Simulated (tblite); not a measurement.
Record of a relaxation.

Species: C5H12GeOSi.
Atom-mapped SMILES: `[CH2:1]=[C:2]([CH3:3])[C@@:4]1([O:5][GeH3:6])[CH2:7][SiH2:8]1` (hydrogens: H9, H10 on C1; H11, H12, H13 on C3; H14, H15, H16 on Ge6; H17, H18 on C7; H19, H20 on Si8)

Computed with GFN2-xTB (tblite), gas phase: L-BFGS steps from a force-field or distance-geometry start until the largest atomic force falls under 0.01 eV/Å. 8 of its 136 geometries are shown.

Step 0: E = -665.5752 eV, largest atomic force 2.757 eV/Å
```
atom  x, y, z in Å  |  force x, y, z in eV/Å
C1     -1.607   -0.633    1.196   -1.656   0.819   0.395
C2     -0.908   -0.020    0.256    0.770  -0.048   0.009
C3     -1.432    1.252   -0.322   -1.538  -0.220  -0.145
C4      0.397   -0.479   -0.274   -1.941   0.636  -0.113
O5      1.168    0.535   -0.775    1.136   0.539   0.349
Ge6     1.609    1.824    0.316    0.985   1.394   0.162
C7      0.949   -1.728    0.281    1.076  -2.292   1.092
Si8     0.384   -1.936   -1.471   -0.245  -0.651  -1.452
H9     -1.376   -1.531    1.708    0.176  -0.351   0.173
H10    -2.570   -0.140    1.476    0.855  -0.734  -0.055
H11    -2.551    1.171   -0.282    0.815   0.281  -0.212
H12    -1.131    1.329   -1.366    0.045   0.327   0.158
H13    -1.180    2.139    0.272    0.220  -0.133  -0.295
H14     1.292    3.182   -0.394    0.007  -0.619   0.234
H15     0.903    1.793    1.684    0.242  -0.176  -0.438
H16     3.174    1.855    0.480   -0.680  -0.157   0.039
H17     0.325   -2.307    0.993    0.678   0.859  -0.173
H18     2.031   -1.899    0.445   -0.751   0.592   0.143
H19    -0.964   -2.376   -1.790    0.140  -0.179   0.034
H20     1.482   -2.021   -2.436   -0.334   0.112   0.093
```

Step 19: E = -666.2060 eV, largest atomic force 0.095 eV/Å
```
atom  x, y, z in Å  |  force x, y, z in eV/Å
C1     -1.668   -0.629    1.201   -0.057  -0.037   0.000
C2     -0.971   -0.003    0.258    0.055  -0.002   0.022
C3     -1.492    1.262   -0.363    0.004   0.002  -0.034
C4      0.316   -0.492   -0.265    0.031  -0.017  -0.055
O5      1.275    0.489   -0.579    0.014   0.016  -0.022
Ge6     1.712    1.881    0.381   -0.036  -0.008   0.026
C7      0.934   -1.792    0.258    0.026  -0.051  -0.028
Si8     0.340   -1.947   -1.518   -0.008   0.025  -0.015
H9     -1.324   -1.522    1.687   -0.030  -0.039   0.038
H10    -2.623   -0.255    1.522   -0.062   0.011   0.022
H11    -2.579    1.266   -0.367   -0.020   0.005   0.007
H12    -1.129    1.360   -1.383    0.008  -0.004  -0.071
H13    -1.153    2.137    0.198    0.001   0.004   0.017
H14     1.284    3.077   -0.411   -0.012   0.080  -0.022
H15     1.022    1.839    1.714    0.042   0.006   0.009
H16     3.202    1.865    0.516    0.041  -0.053   0.001
H17     0.432   -2.289    1.075    0.000   0.009  -0.014
H18     1.999   -1.712    0.437   -0.006   0.006   0.002
H19    -0.936   -2.583   -1.807    0.055   0.001   0.078
H20     1.354   -1.941   -2.557   -0.043   0.047   0.038
```

Step 39: E = -666.2233 eV, largest atomic force 0.085 eV/Å
```
atom  x, y, z in Å  |  force x, y, z in eV/Å
C1     -1.716   -0.652    1.181   -0.002   0.001   0.017
C2     -0.990   -0.015    0.266   -0.008   0.000   0.004
C3     -1.499    1.244   -0.379   -0.024   0.002   0.006
C4      0.308   -0.483   -0.247    0.003   0.009   0.011
O5      1.240    0.516   -0.585   -0.003   0.027   0.020
Ge6     1.746    1.881    0.390    0.002  -0.024  -0.082
C7      0.959   -1.770    0.262    0.005  -0.005  -0.012
Si8     0.342   -1.927   -1.506    0.013  -0.016   0.020
H9     -1.388   -1.543    1.683    0.008  -0.009  -0.018
H10    -2.682   -0.278    1.475   -0.003  -0.014  -0.013
H11    -2.585    1.268   -0.367   -0.020   0.005  -0.004
H12    -1.146    1.307   -1.406   -0.021   0.022   0.009
H13    -1.139    2.124    0.161    0.019   0.006  -0.020
H14     1.340    3.110   -0.369    0.001   0.001  -0.008
H15     1.096    1.852    1.740    0.021  -0.023   0.036
H16     3.240    1.797    0.468   -0.004  -0.017   0.025
H17     0.458   -2.286    1.069    0.011   0.024  -0.012
H18     2.020   -1.667    0.452   -0.016   0.006  -0.007
H19    -0.904   -2.649   -1.696    0.026   0.015  -0.006
H20     1.294   -1.819   -2.595   -0.010  -0.011   0.033
```

Step 58: E = -666.2468 eV, largest atomic force 0.283 eV/Å
```
atom  x, y, z in Å  |  force x, y, z in eV/Å
C1     -1.860   -0.789    1.021    0.080   0.078  -0.034
C2     -1.130   -0.018    0.214   -0.079  -0.039   0.022
C3     -1.679    1.254   -0.359   -0.052   0.165  -0.083
C4      0.215   -0.370   -0.275    0.080   0.066   0.082
O5      1.012    0.703   -0.713    0.069   0.079   0.229
Ge6     1.950    1.754    0.360   -0.035  -0.016  -0.280
C7      1.005   -1.520    0.351   -0.040  -0.034  -0.118
Si8     0.410   -1.910   -1.391    0.083   0.013   0.058
H9     -1.489   -1.697    1.461   -0.001  -0.038  -0.042
H10    -2.870   -0.526    1.287    0.046   0.049  -0.015
H11    -2.727    1.399   -0.089    0.179  -0.042  -0.015
H12    -1.584    1.236   -1.450   -0.036   0.008   0.148
H13    -1.097    2.111    0.000   -0.113  -0.115  -0.023
H14     1.687    3.109   -0.226    0.085  -0.043   0.043
H15     1.461    1.638    1.767   -0.054  -0.013   0.090
H16     3.424    1.410    0.296   -0.179  -0.008  -0.039
H17     0.569   -1.988    1.221    0.015  -0.004   0.017
H18     2.055   -1.285    0.493   -0.059  -0.002   0.036
H19    -0.764   -2.745   -1.542    0.029  -0.033  -0.006
H20     1.407   -1.754   -2.430   -0.018  -0.072  -0.069
```

Step 77: E = -666.2701 eV, largest atomic force 0.037 eV/Å
```
atom  x, y, z in Å  |  force x, y, z in eV/Å
C1     -1.872   -0.807    0.979    0.004  -0.002  -0.008
C2     -1.149   -0.012    0.194   -0.014  -0.012  -0.024
C3     -1.716    1.272   -0.338   -0.007   0.008   0.003
C4      0.205   -0.344   -0.290    0.004  -0.001   0.006
O5      0.970    0.758   -0.704    0.005  -0.007  -0.012
Ge6     1.967    1.740    0.350   -0.001   0.019   0.008
C7      1.010   -1.473    0.362   -0.005   0.001  -0.001
Si8     0.457   -1.906   -1.378    0.002   0.005   0.014
H9     -1.510   -1.742    1.366   -0.003  -0.005   0.000
H10    -2.875   -0.539    1.263    0.000  -0.003   0.003
H11    -2.740    1.410   -0.004    0.008  -0.005  -0.008
H12    -1.689    1.259   -1.428    0.002   0.018   0.031
H13    -1.120    2.124   -0.005    0.000  -0.025   0.007
H14     1.797    3.116   -0.204    0.028  -0.006  -0.024
H15     1.496    1.640    1.772   -0.003   0.000  -0.007
H16     3.397    1.285    0.241   -0.007   0.006   0.004
H17     0.568   -1.935    1.233    0.007  -0.004  -0.003
H18     2.049   -1.208    0.533   -0.017   0.002  -0.002
H19    -0.686   -2.789   -1.504   -0.005  -0.004   0.002
H20     1.437   -1.838   -2.444    0.003   0.016   0.011
```

Step 96: E = -666.2859 eV, largest atomic force 0.070 eV/Å
```
atom  x, y, z in Å  |  force x, y, z in eV/Å
C1     -1.919   -0.883    0.899   -0.016  -0.027  -0.012
C2     -1.185   -0.025    0.194    0.003  -0.028  -0.051
C3     -1.734    1.308   -0.221   -0.006  -0.007   0.006
C4      0.176   -0.336   -0.288    0.012  -0.028   0.042
O5      0.921    0.772   -0.725   -0.032  -0.030  -0.029
Ge6     1.995    1.735    0.256    0.006   0.001   0.041
C7      0.994   -1.436    0.398    0.058  -0.040  -0.001
Si8     0.506   -1.904   -1.350   -0.036   0.029  -0.013
H9     -1.556   -1.849    1.196   -0.019  -0.023   0.007
H10    -2.927   -0.650    1.196    0.022   0.039  -0.005
H11    -2.777    1.400    0.072    0.005   0.013   0.005
H12    -1.651    1.432   -1.300    0.010  -0.030   0.000
H13    -1.165    2.116    0.241    0.011   0.007   0.025
H14     2.031    3.016   -0.501   -0.002   0.025  -0.030
H15     1.434    1.881    1.642    0.032   0.022   0.020
H16     3.363    1.109    0.314   -0.013   0.001   0.019
H17     0.544   -1.907    1.261   -0.021   0.033  -0.031
H18     2.023   -1.157    0.595    0.017   0.068   0.006
H19    -0.580   -2.854   -1.484   -0.015   0.001  -0.023
H20     1.500   -1.758   -2.397   -0.015  -0.026   0.023
```

Step 116: E = -666.2947 eV, largest atomic force 0.031 eV/Å
```
atom  x, y, z in Å  |  force x, y, z in eV/Å
C1     -1.950   -0.931    0.849   -0.006  -0.002   0.005
C2     -1.198   -0.051    0.194    0.007   0.005   0.002
C3     -1.721    1.315   -0.140   -0.006   0.006   0.008
C4      0.165   -0.345   -0.289    0.009   0.004  -0.003
O5      0.896    0.771   -0.723    0.018   0.015   0.015
Ge6     1.992    1.758    0.210   -0.012   0.014   0.021
C7      0.995   -1.433    0.404    0.012  -0.014  -0.004
Si8     0.522   -1.908   -1.347   -0.018  -0.023  -0.009
H9     -1.617   -1.924    1.095    0.009  -0.002  -0.009
H10    -2.947   -0.678    1.167   -0.010  -0.011  -0.015
H11    -2.776    1.396    0.105    0.000   0.001   0.013
H12    -1.580    1.519   -1.200    0.003   0.000  -0.003
H13    -1.171    2.075    0.418   -0.003   0.004  -0.011
H14     2.133    2.930   -0.697   -0.001   0.007  -0.004
H15     1.419    2.113    1.557    0.003   0.000  -0.024
H16     3.312    1.062    0.409    0.009  -0.001   0.000
H17     0.534   -1.896    1.265   -0.001  -0.003  -0.002
H18     2.014   -1.128    0.610   -0.001   0.001   0.005
H19    -0.559   -2.860   -1.514   -0.008   0.000   0.007
H20     1.535   -1.774   -2.376   -0.005  -0.001   0.008
```

Step 135: E = -666.2969 eV, largest atomic force 0.009 eV/Å
```
atom  x, y, z in Å  |  force x, y, z in eV/Å
C1     -1.957   -0.958    0.806    0.000  -0.001   0.002
C2     -1.196   -0.054    0.192    0.003  -0.004  -0.001
C3     -1.719    1.319   -0.107    0.002   0.001  -0.003
C4      0.173   -0.342   -0.283    0.004  -0.001   0.001
O5      0.905    0.775   -0.711   -0.002   0.003   0.005
Ge6     2.001    1.780    0.200   -0.007  -0.002   0.001
C7      0.993   -1.435    0.412    0.001   0.004   0.004
Si8     0.511   -1.915   -1.335   -0.006   0.003   0.001
H9     -1.622   -1.956    1.024   -0.002  -0.006  -0.003
H10    -2.961   -0.721    1.111    0.001   0.001   0.003
H11    -2.769    1.397    0.159    0.006   0.004   0.005
H12    -1.597    1.541   -1.166    0.003   0.003  -0.005
H13    -1.157    2.070    0.453    0.002  -0.004  -0.005
H14     2.173    2.908   -0.757   -0.005   0.004  -0.001
H15     1.419    2.207    1.521   -0.004  -0.001  -0.008
H16     3.308    1.074    0.448    0.006  -0.005   0.005
H17     0.531   -1.887    1.278    0.000  -0.002  -0.002
H18     2.017   -1.140    0.613   -0.003   0.002  -0.001
H19    -0.591   -2.843   -1.498    0.004   0.001   0.001
H20     1.531   -1.809   -2.361   -0.003   0.002   0.001
```

**Question.** Summarise the path.

**Answer.** The energy falls by 69.64 kJ/mol from step 0 to step 135; nine tenths of that is first reached at step 42. It rises by more than 0.2 meV at step 58. The largest force goes from 2.757 to 0.009 eV/Å. Among the bonds Ge6–H14 changes most, from 1.564 to 1.489 Å; the atoms move by 0.572 Å rms after alignment.

**Question.** Follow the three bonds and two angles with the largest change from start to end.

**Answer.** 
| step | E above end (kJ/mol) | largest force (eV/Å) | Ge6–H14 (Å) | Ge6–H16 (Å) | C4–C7 (Å) | C4–O5–Ge6 (°) | C4–C7–H18 (°) |
| --- | --- | --- | --- | --- | --- | --- | --- |
| 0 | 69.64 | 2.757 | 1.564 | 1.573 | 1.473 | 117.5 | 123.5 |
| 6 | 17.63 | 0.365 | 1.497 | 1.488 | 1.539 | 125.4 | 117.2 |
| 12 | 11.04 | 0.260 | 1.510 | 1.499 | 1.532 | 125.9 | 113.2 |
| 18 | 8.94 | 0.099 | 1.495 | 1.495 | 1.530 | 127.1 | 112.6 |
| 23 | 8.28 | 0.080 | 1.504 | 1.503 | 1.535 | 127.3 | 113.1 |
| 29 | 7.59 | 0.070 | 1.500 | 1.496 | 1.530 | 127.6 | 113.5 |
| 35 | 7.27 | 0.054 | 1.502 | 1.500 | 1.529 | 128.0 | 113.0 |
| 41 | 7.00 | 0.056 | 1.500 | 1.498 | 1.531 | 127.7 | 113.4 |
| 47 | 6.62 | 0.086 | 1.503 | 1.501 | 1.529 | 127.0 | 113.5 |
| 53 | 5.78 | 0.172 | 1.496 | 1.500 | 1.531 | 126.6 | 113.3 |
| 59 | 4.20 | 0.101 | 1.495 | 1.507 | 1.528 | 125.5 | 113.0 |
| 65 | 2.98 | 0.078 | 1.494 | 1.504 | 1.529 | 124.9 | 112.4 |
| 70 | 2.76 | 0.041 | 1.494 | 1.502 | 1.532 | 124.9 | 112.7 |
| 76 | 2.60 | 0.042 | 1.494 | 1.505 | 1.532 | 124.9 | 113.0 |
| 82 | 2.43 | 0.056 | 1.492 | 1.505 | 1.532 | 124.7 | 112.8 |
| 88 | 2.12 | 0.050 | 1.491 | 1.504 | 1.531 | 125.2 | 113.1 |
| 94 | 1.29 | 0.094 | 1.493 | 1.512 | 1.535 | 125.8 | 113.4 |
| 100 | 0.74 | 0.069 | 1.490 | 1.504 | 1.534 | 125.9 | 113.4 |
| 106 | 0.42 | 0.041 | 1.488 | 1.506 | 1.532 | 126.9 | 113.4 |
| 112 | 0.26 | 0.032 | 1.489 | 1.507 | 1.533 | 127.6 | 113.1 |
| 117 | 0.19 | 0.031 | 1.489 | 1.506 | 1.533 | 127.8 | 113.4 |
| 123 | 0.10 | 0.027 | 1.489 | 1.507 | 1.533 | 128.8 | 113.3 |
| 129 | 0.04 | 0.012 | 1.489 | 1.507 | 1.533 | 128.9 | 113.1 |
| 135 | 0.00 | 0.009 | 1.489 | 1.506 | 1.533 | 128.9 | 113.3 |

The cost below is that of the whole relaxation. Hardware: Arm Neoverse N1, one thread, on a shared host. Cost: 2.2 s.
